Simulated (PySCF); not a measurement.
All of these have the formula C5H9NOSi. Theory: TDDFT wB97X-D/def2-SVPD, vertical, gas phase, core orbitals frozen in the response (PySCF 2.14.0, density-fitted response routines). Geometries: GFN2-xTB; one conformer of each isolated species. Triplets are in the Tamm–Dancoff approximation.

**Question.** Rank by computed HOMO–LUMO gap, lowest first.
A. `[H]/N=C/CCO[SiH2]C#C`
B. `c1n(cc(OC)c1)[SiH3]`
C. `Cn1cccc1O[SiH3]`
D. `C#C[Si@@]1(O)CCCN1`

**Answer.** C (9.22 eV), B (9.56 eV), A (10.42 eV), D (10.63 eV).

| SMILES | gap (eV) | T1 (eV) | S1 (eV) | LUMO (eV) | α (au) | HOMO (eV) | S1 mainly |
| --- | --- | --- | --- | --- | --- | --- | --- |
| Cn1cccc1O[SiH3] | 9.22 | 4.42 | 5.39 | 1.82 | 93.1 | -7.39 | H→L (88%) |
| COc1ccn([SiH3])c1 | 9.56 | 4.33 | 5.71 | 1.86 | 94.3 | -7.70 | H→L (91%) |
| [H]/N=C/CCO[SiH2]C#C | 10.42 | 4.51 | 5.26 | 1.18 | 92.9 | -9.24 | H→L+1 (59%) |
| C#C[Si@@]1(O)CCCN1 | 10.63 | 5.19 | 6.20 | 1.83 | 88.5 | -8.81 | H-1→L+1 (19%) |

H and L stand for HOMO and LUMO.

- `Cn1cccc1O[SiH3]`: Löwdin shares by element: HOMO carbon 74% or more (atoms not listed hold the other 26%); LUMO silicon 36%, hydrogen 32% or more (atoms not listed hold the other 32%).
- `COc1ccn([SiH3])c1`: Löwdin shares by element: HOMO carbon 58% or more, oxygen 18% (atoms not listed hold the other 24%); LUMO silicon 42%, hydrogen 31% or more (atoms not listed hold the other 27%).
- `[H]/N=C/CCO[SiH2]C#C`: Löwdin shares by element: HOMO nitrogen 55%, carbon 22% or more, hydrogen 7% or more (atoms not listed hold the other 15%); LUMO carbon 45% or more, silicon 24%, hydrogen 6% or more (atoms not listed hold the other 25%).
- `C#C[Si@@]1(O)CCCN1`: Löwdin shares by element: HOMO nitrogen 55%, carbon 12% or more, hydrogen 6% or more, silicon 5% (atoms not listed hold the other 22%); LUMO silicon 25%, oxygen 22%, carbon 11% or more, hydrogen 11% or more (atoms not listed hold the other 31%).

Cost: 4 timed runs behind this (TDDFT wB97X-D/def2-SVPD; inputs of 17 atoms) took 57 s to 2.5 min of wall time each, on one thread of various Arm Neoverse and Intel Xeon processors (where recorded). Some hosts were shared, so the times are rough.
